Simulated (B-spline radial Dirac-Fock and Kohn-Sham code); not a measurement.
## Magnetic form factor of the 5d shell of At¹⁰⁺

System: the At¹⁰⁺ ion in the configuration [Xe] 4f14 5d7.

Input of the calculation (task.json; shells as n, l, electrons):

```json
{"items": [{
  "Z": 85,
  "q": 10,
  "cfg": [[1, 0, 2], [2, 0, 2], [2, 1, 6], [3, 0, 2], [3, 1, 6], [3, 2, 10], [4, 0, 2], [4, 1, 6], [4, 2, 10], [4, 3, 14], [5, 0, 2], [5, 1, 6], [5, 2, 7]],
  "A": 210,
  "rrms": 5.5391,
  "do": ["scatter"],
  "s": [0.0, 0.05, 0.06, 0.07, 0.09, 0.11, 0.13, 0.16, 0.2, 0.25, 0.3, 0.37, 0.46, 0.57, 0.7, 0.86, 1.06, 1.31, 1.61, 1.99, 2.45, 3.02, 3.72],
  "pz": [0, 0.1, 0.2, 0.3, 0.4, 0.5, 0.6, 0.8, 1.0, 1.2, 1.4, 1.6, 1.8, 2.0, 2.5, 3.0, 4.0, 5.0, 7.0, 10.0, 15.0, 20.0, 30.0, 40.0, 60.0, 100.0],
  "hv_scatter": [2000, 8047.8, 10000, 17479.3, 20000, 30000, 50000, 500000]
}]}
```

Run with: `python xray_run.py task.json out`

Level of theory: Dirac-Fock densities; a radial atomic solver. ⟨j_K⟩ is the integral of the 5d radial density with the spherical Bessel function j_K(4πsr), s = sin θ/λ.

| s (Å⁻¹) | ⟨j0⟩ | ⟨j2⟩ | ⟨j4⟩ |
| --- | --- | --- | --- |
| 0 | 1.0000 | 0.0000 | 0.0000 |
| 0.05 | 0.9784 | 0.0086 | 0.0000 |
| 0.06 | 0.9691 | 0.0123 | 0.0001 |
| 0.07 | 0.9581 | 0.0166 | 0.0001 |
| 0.09 | 0.9316 | 0.0270 | 0.0003 |
| 0.11 | 0.8993 | 0.0395 | 0.0006 |
| 0.13 | 0.8619 | 0.0537 | 0.0011 |
| 0.16 | 0.7975 | 0.0776 | 0.0025 |
| 0.2 | 0.6999 | 0.1122 | 0.0056 |
| 0.25 | 0.5676 | 0.1553 | 0.0123 |
| 0.3 | 0.4344 | 0.1931 | 0.0226 |
| 0.37 | 0.2646 | 0.2293 | 0.0424 |
| 0.46 | 0.0989 | 0.2397 | 0.0733 |
| 0.57 | -0.0112 | 0.2043 | 0.1082 |
| 0.7 | -0.0399 | 0.1288 | 0.1292 |
| 0.86 | -0.0081 | 0.0443 | 0.1183 |
| 1.06 | 0.0323 | -0.0056 | 0.0725 |
| 1.31 | 0.0373 | -0.0050 | 0.0204 |

Radial moments of the shell: ⟨r²⟩ = 1.182, ⟨r⁴⟩ = 2.047, ⟨r⁶⟩ = 4.864 in powers of bohr.
